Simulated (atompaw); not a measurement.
**Cutoff test, ruthenium (Ru), PAW (atompaw)**

| Quantity | Value |
| --- | --- |
| Element | ruthenium |
| Generator | atompaw 4.2.0.5 |
| Type | PAW |
| Functional | PBEsol |
| Relativity | scalar-relativistic |
| Frozen core | [Ar] 3d10 4s2 |
| Valence charge | 14 |
| Reference configuration | 4p6 4d7 5s1 5p0 |
| Partial waves | 5s (bound): rc 2.80 bohr; 5s channel at 1.35 Ry: rc 2.80 bohr; 4p (bound): rc 1.70 bohr; 5p (bound, empty): rc 1.80 bohr; 4d (bound): rc 2.00 bohr; 4d channel at 1.4 Ry: rc 2.80 bohr |
| Local potential | bessel scheme, radius 1.90 bohr |
| Core correction | smooth core density matched at 2.35 bohr |
| Augmentation charge | sinc compensation charge, radius 2.05 bohr; PAW radius 2.80 bohr; waves and projectors: custom polynom2 7 10 vanderbiltortho |

The pseudo-atom Hamiltonian at the reference potential is diagonalised in spherical Bessel functions j_l(qr) that vanish at 20 bohr, with q² up to the cutoff. All-electron valence levels (Ry): 5s -0.3137, 4p -3.4089, 5p -0.0636, 4d -0.3834.

Q: How do the lowest levels (Ry) of each channel move with the cutoff, and are there ghosts?

A:

```csv
cutoff (Ry),s #1,p #1,p #2,d #1,d #2,f #1,f #2,Σ f·Δε (mRy)
8,-0.3136,-2.5434,-0.0370,0.0587,0.1492,0.1090,0.2337,8287.7
15,-0.3137,-3.3657,-0.0621,-0.3466,0.0604,0.1090,0.2337,516.7
21,-0.3137,-3.4065,-0.0634,-0.3825,0.0603,0.1090,0.2337,21.1
35,-0.3137,-3.4086,-0.0635,-0.3833,0.0603,0.1090,0.2337,2.2
45,-0.3137,-3.4086,-0.0635,-0.3834,0.0603,0.1090,0.2337,1.9
60,-0.3137,-3.4087,-0.0635,-0.3834,0.0603,0.1090,0.2337,1.4
80,-0.3137,-3.4087,-0.0635,-0.3834,0.0603,0.1090,0.2337,1.0
110,-0.3137,-3.4088,-0.0635,-0.3834,0.0603,0.1090,0.2337,0.6
400,-0.3137,-3.4089,-0.0635,-0.3834,0.0603,0.1090,0.2337,0.0
```

Result: no extra level below or beside the all-electron valence levels (s, p, d, f tested); 10 mRy is reached at 25 Ry and 1 mRy at 90 Ry.

The atompaw run behind this took 2.9 s on one thread (processor not recorded).
